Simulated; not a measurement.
Results of a calculation; reference values are marked as such.
Ar+, configuration [Ne] 3s2 3p5 (the NIST ground configuration).

Code: a radial shooting solver on a logarithmic mesh with Libxc functionals. Model: non-relativistic Kohn-Sham, r2SCAN, spin-polarised, spherical densities, point nucleus; open shells are filled with parallel spins first; meta-GGA in the generalised Kohn-Sham scheme.

Energy parts (hartree):
| part | energy |
|---|---|
| total | -526.92343 |
| kinetic | 526.35148 |
| electron-nucleus | -1245.94767 |
| Hartree | 223.13698 |
| exchange-correlation | -30.46423 |

Orbitals (lengths in bohr, moments of r in powers of bohr; <r^-3> diverges for s and p1/2; r(max) is where P^2 peaks; r(90%) holds 90 % of the orbital's charge):
orbital  occ.  eigenvalue (hartree)  <r^-3>  r(90%)   r(max)
1s up       1             -115.2590       -   0.154  0.05655
1s down     1             -115.2479       -   0.154  0.05655
2s up       1             -11.55058       -   0.646   0.3400
2s down     1             -11.54552       -   0.646   0.3401
2p up       3              -9.08686   125.1   0.623   0.2817
2p down     3              -9.07538   124.9   0.623   0.2819
3s up       1              -1.40710       -    2.07    1.169
3s down     1              -1.35207       -    2.09    1.172
3p up       3              -0.85296   11.05    2.39    1.262
3p down     2              -0.80181   10.86    2.43    1.268

The highest occupied level is 3p down at -21.818 eV. The density falls to 0.001 e/bohr^3 at r = 3.42 bohr. Summed over all electrons, <r^2> = 20.06 bohr^2, which gives a Langevin (diamagnetic) susceptibility term of -15.9 x 10^-6 cm^3/mol. Virial ratio -V/T = 2.00109. Spin moment in Bohr magnetons: 1. The electron density at the nucleus is 3844 e/bohr^3. For comparison, the ionisation energy in NIST's Atomic Spectra Database is 27.630 eV (measured). In exact Kohn-Sham theory the highest level is minus the ionisation energy, but local and semilocal functionals leave it too shallow, through self-interaction and a potential that decays too fast; potentials with the right tail come closer. The spin density at the nucleus is 0.1450 e/bohr^3 (1s -0.2138, 2s 0.1983, 3s 0.1605), a Fermi contact field of 7.6 T.

Cost: the calculation behind this took 0.1 s on one thread of Arm Neoverse V2. The host was shared with other jobs.
